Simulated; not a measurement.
The numbers below are computed, except where a source is named.
The mean radii <r> (bohr) of the occupied orbitals of an atom or ion are listed with their occupations. Code: a radial shooting solver on a logarithmic mesh with Libxc functionals. Model: Dirac Kohn-Sham, BLYP, spin-unpolarised, spherical densities, finite nucleus; Fermi nuclear charge, rms radius of each element as measured or else 0.836 A^(1/3) + 0.57 fm.

| orbital | occ. | <r> |
|---|---|---|
| 1s1/2 | 2 | 0.01181 |
| 2s1/2 | 2 | 0.04866 |
| 2p1/2 | 2 | 0.03877 |
| 2p3/2 | 4 | 0.05031 |
| 3s1/2 | 2 | 0.1273 |
| 3p1/2 | 2 | 0.1188 |
| 3p3/2 | 4 | 0.1394 |
| 3d3/2 | 4 | 0.1195 |
| 3d5/2 | 6 | 0.1254 |
| 4s1/2 | 2 | 0.2743 |
| 4p1/2 | 2 | 0.2710 |
| 4p3/2 | 4 | 0.3100 |
| 4d3/2 | 4 | 0.3032 |
| 4d5/2 | 6 | 0.3143 |
| 4f5/2 | 6 | 0.2961 |
| 4f7/2 | 8 | 0.3013 |
| 5s1/2 | 2 | 0.5517 |
| 5p1/2 | 2 | 0.5657 |
| 5p3/2 | 4 | 0.6409 |
| 5d3/2 | 4 | 0.6852 |
| 5d5/2 | 6 | 0.7075 |
| 6s1/2 | 2 | 1.058 |
| 5f5/2 | 5 | 0.8170 |

Name the element and its charge. Open shells, if any, fill j = l - 1/2 first.

Answer. Z = 101, mendelevium, charge +16: Md16+ in [Hg] 5f5. The 1s radius gives Z: for a bare nucleus <r> = (2 gamma + 1)/(2Z) with gamma = sqrt(1 - (Z/c)^2), 0.01164 bohr for Z = 101, and screening makes it slightly larger (0.01181 here). The occupations add up to 85, and the charge is Z minus that.

The run behind this took 0.17 s of wall time on one thread (processor not recorded).
